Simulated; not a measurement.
Reactions of BH$_{7}$OSSi$_{2}$ (`BO[SiH2]S[SiH3]`).

Program: an electronic-structure code. Geometries: PBE0-D4/def2-TZVP. ΔE: electronic, gas phase. CCSD(T)/CBS is the MP2 limit (def2-TZVPP, def2-QZVPP) plus CCSD(T) − MP2 in def2-TZVPP, frozen cores. This one scheme is used for every species. DFT in def2-TZVPP. Elements past krypton have def2 core potentials. For Br, Hf outer-core shells are correlated without core-valence functions, which leaves a few kJ/mol of doubt a bond. Scalar relativity is left out up to krypton. One conformer a species, not always the lowest.

```csv
reaction,CCSD(T)/CBS(def2) (kJ/mol)
`BO[SiH2]S[SiH3]` + `C#C[SiH2]S` → `C#C[SiH2]S[SiH3]` + `BO[SiH2]S`,-3
`BO[SiH2]S[SiH3]` + `[OH][AlH][CH2]S` → `B[O][AlH][CH2]S` + `O[SiH2]S[SiH3]`,-4
`BO[SiH2]S[SiH3]` + `OC[SiH2]Br` → `BOC[SiH2]Br` + `O[SiH2]S[SiH3]`,-13
`BO[SiH2]S[SiH3]` + `C=NCS` → `C=NCS[SiH3]` + `BO[SiH2]S`,5
`BO[SiH2]S[SiH3]` + `C[O][Hf]([NH2])([OH])[OH]` → `C[O][Hf]([NH2])([OH])[O][SiH3]` + `BO[SiH2]S`,?
`BO[SiH2]S[SiH3]` + BH₃ → `BO[SiH2]B` + `[SiH3]S`,94
`BO[SiH2]S[SiH3]` + H₂S → `BO[SiH2]S` + `[SiH3]S`,?
`BO[SiH2]S[SiH3]` + CH₃SH → `CS[SiH3]` + `BO[SiH2]S`,8
`BO[SiH2]S[SiH3]` + `CC=N` → `BN=CC` + `O[SiH2]S[SiH3]`,?
`BO[SiH2]S[SiH3]` + `OC(O)O` → `BOC(O)O` + `O[SiH2]S[SiH3]`,-3
```

(1) Fill in the missing values. (An estimate is asked.)

Largest T1 diagnostic: 0.015, for `BN=CC`.

## Answers

(1) The calculation gave: `BO[SiH2]S[SiH3]` + `C[O][Hf]([NH2])([OH])[OH]` → `C[O][Hf]([NH2])([OH])[O][SiH3]` + `BO[SiH2]S`: -55.3 kJ/mol; `BO[SiH2]S[SiH3]` + H₂S → `BO[SiH2]S` + `[SiH3]S`: +9.1 kJ/mol; `BO[SiH2]S[SiH3]` + `CC=N` → `BN=CC` + `O[SiH2]S[SiH3]`: +15.9 kJ/mol.

Wall times of runs on species here (3 to 16 atoms): PBE0-D4/def2-TZVPP single point (23 runs), 0.25 to 6 s each on 2 to 4 threads, plus one NVIDIA H100 GPU for 2 of the runs; PBE0-D4/def2-TZVP vibrational analysis (17 runs), 2.9 s to 3.5 min each on 2 to 4 threads, plus one NVIDIA H100 GPU for 2 of the runs. They ran on various AMD EPYC, Arm Neoverse and Intel Xeon processors (where recorded). Some hosts and some GPUs were shared, and the program was a development build.
